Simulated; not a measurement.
Task: Valence configurations of Md (all share [Rn]). Method: scalar-relativistic Kohn-Sham, LDA (Slater exchange, Perdew-Wang correlation), spin-polarised, spherical densities, finite nucleus; open shells are filled with parallel spins first (spin-orbit coupling, left out, can overturn this in heavy ions); Fermi nuclear charge, rms radius 5.89 fm (estimated from 0.836 A^(1/3) + 0.57 fm); computed with a radial shooting solver on a logarithmic mesh with Libxc functionals. Order these by energy: 5f14 7s1; 5f11 7s2 7p2; 5f12 6d1 7s2; 5f13 6d0.5 7s1.5; 5f12 7s2 7p1; 5f13.5 6d0.5 7s1; 5f14 6d0.5 7s0.5; 5f13 7s1 7p1; 5f13 7s2; 5f13 6d1 7s1.

Result: From the lowest, in eV above it: 5f13 7s2 0.000; 5f14 7s1 0.598; 5f13.5 6d0.5 7s1 1.516; 5f13 6d0.5 7s1.5 1.736; 5f14 6d0.5 7s0.5 2.393; 5f13 7s1 7p1 3.153; 5f13 6d1 7s1 3.245; 5f12 6d1 7s2 6.408; 5f12 7s2 7p1 7.445; 5f11 7s2 7p2 21.185. NIST lists [Rn] 5f13 7s2 as the ground configuration; this level of theory agrees among the configurations tried. The energies are those of spherical high-spin densities, not of single terms.

Cost: 10 timed runs behind this needed 0.41 to 0.83 s of wall time each (median 0.51 s), on one thread (processor not recorded).
